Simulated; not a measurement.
A set of 12 reactions (group exchange), with CCSD(T)/CBS values in kJ/mol:

```
                                                                     reaction     ΔE
                `N=C(F)S[SiH2]N` + `[SiH3]Cl` → `N[SiH2][SiH2]Cl` + `N=C(F)S`   73.2
                              `CSC#C[SeH]` + `C=CF` → `C=C(F)[SeH]` + `C#CSC`   10.8
                                 `CO[SiH2]N` + `FBF` → `N[SiH2]B(F)F` + CH₃OH  142.2
`[F][Nb]([F])(=[S])[Cl]` + `CC(F)CF` → `[CH3][Nb]([F])(=[S])[Cl]` + `FCC(F)F`  184.2
                            `CC(O)(O)[TeH]` + `FCI` → `[TeH]CI` + `CC(O)(O)F`  -87.6
                                  `O=CCCBr` + GeH₄ → `[GeH3][CH2]CBr` + `C=O`    2.3
                `C[SiH2][AlH][SnH3]` + SiH₄ → `[SiH3][AlH][SnH3]` + `C[SiH3]`   -3.7
                                      `NB(Cl)Br` + `CCN` → `ClBBr` + `CC(N)N`  171.3
                                `C=NB(F)[SiH3]` + CH₄ → `CB(F)[SiH3]` + `C=N`   90.1
                    `[SiH3]C[SiH2][SeH]` + `BC` → `BCC[SiH3]` + `[SiH3][SeH]`   68.6
                          `F[B](F)[AlH2]` + `NCF` → `NC(F)[B](F)[AlH2]` + H–F  132.4
                            `FCNC[SiH3]` + `FB1CS1` → `FB1SC1[SiH3]` + `CNCF`  -22.1
```

Calculated with an electronic-structure code (gas phase, PBE0-D4/def2-TZVP geometries, no zero-point term in ΔE). CCSD(T)/CBS is the MP2 limit (def2-TZVPP, def2-QZVPP) plus CCSD(T) − MP2 in def2-TZVPP, frozen cores. This one scheme is used for every species. Functionals use def2-TZVPP. B3LYP here is the variant with VWN-RPA as its local correlation; programs differ in this. Elements past krypton have def2 core potentials. For Br, Ge, I, Nb, Se, Sn, Te outer-core shells are correlated without core-valence functions, which leaves a few kJ/mol of doubt a bond. Scalar relativity is left out up to krypton. One conformer a species, not always the lowest. Close contacts that the SMILES don't draw, and that count in the energies: Al···N 2.15 Å in `NC(F)[B](F)[AlH2]`.

Q: Give the mean, mean absolute and largest difference (level minus CCSD(T)/CBS, kJ/mol) for: PBE-D4, r2SCAN-D4, PBE0-D4, ωB97X-V, B2PLYP, PBE, PBE0, B3LYP, HF/def2-TZVPP, MP2/def2-TZVPP, SCS-MP2/def2-TZVPP, CCSD(T)/def2-TZVPP, MP2/CBS(def2), CCSD/CBS(def2). (An estimate is asked.)

A: The calculation gave: 
```json
{"level": "PBE-D4", "mean": "1.4", "mean absolute": "7.5", "largest": "-20.8"}
{"level": "r2SCAN-D4", "mean": "4.0", "mean absolute": "5.3", "largest": "13.1"}
{"level": "PBE0-D4", "mean": "0.8", "mean absolute": "5.2", "largest": "-14.1"}
{"level": "ωB97X-V", "mean": "1.3", "mean absolute": "3.0", "largest": "8.6"}
{"level": "B2PLYP", "mean": "4.4", "mean absolute": "5.1", "largest": "19.9"}
{"level": "PBE", "mean": "1.5", "mean absolute": "8.4", "largest": "-22.5"}
{"level": "PBE0", "mean": "0.8", "mean absolute": "5.6", "largest": "-15.5"}
{"level": "B3LYP", "mean": "5.1", "mean absolute": "7.5", "largest": "27.2"}
{"level": "HF/def2-TZVPP", "mean": "4.1", "mean absolute": "9.8", "largest": "42.5"}
{"level": "MP2/def2-TZVPP", "mean": "2.7", "mean absolute": "3.8", "largest": "9.5"}
{"level": "SCS-MP2/def2-TZVPP", "mean": "2.4", "mean absolute": "3.7", "largest": "11.0"}
{"level": "CCSD(T)/def2-TZVPP", "mean": "-0.1", "mean absolute": "1.4", "largest": "3.4"}
{"level": "MP2/CBS(def2)", "mean": "2.7", "mean absolute": "4.0", "largest": "9.8"}
{"level": "CCSD/CBS(def2)", "mean": "-0.1", "mean absolute": "1.5", "largest": "4.6"}
```

The largest T1 diagnostic in the set is 0.023, for `[F][Nb]([F])(=[S])[Cl]` (customary mark 0.02).

CCSD(T)/CBS is a level of theory with its own doubt, and the functionals carry their triple-zeta basis error, so these figures describe this set and don't rank the functionals.

Wall-clock times of runs on species here (2 to 13 atoms): PBE-D4/def2-TZVPP single point (48 runs), 0.2 to 7.5 s each on 2 to 4 threads; r2SCAN-D4/def2-TZVPP single point (48 runs), 0.5 to 9.5 s each on 2 to 4 threads; wB97X-V/def2-TZVPP single point (48 runs), 0.4 to 16 s each on 2 to 4 threads; PBE0-D4/def2-TZVP relaxation (48 runs), 0.76 s to 4.2 min each on 2 to 4 threads, plus one NVIDIA H100 GPU for 2 of the runs; CCSD(T)/def2-QZVPP single point (11 runs), 0.75 to 87 s each on 2 threads, plus one NVIDIA H100 GPU for 2 of the runs; PBE0-D4/def2-TZVP vibrational analysis (40 runs), 1.2 s to 6.8 min each on 2 to 4 threads. They ran on various AMD EPYC, Arm Neoverse and Intel Xeon processors (where recorded). Some hosts and some GPUs were shared with other jobs. The program was a development build.
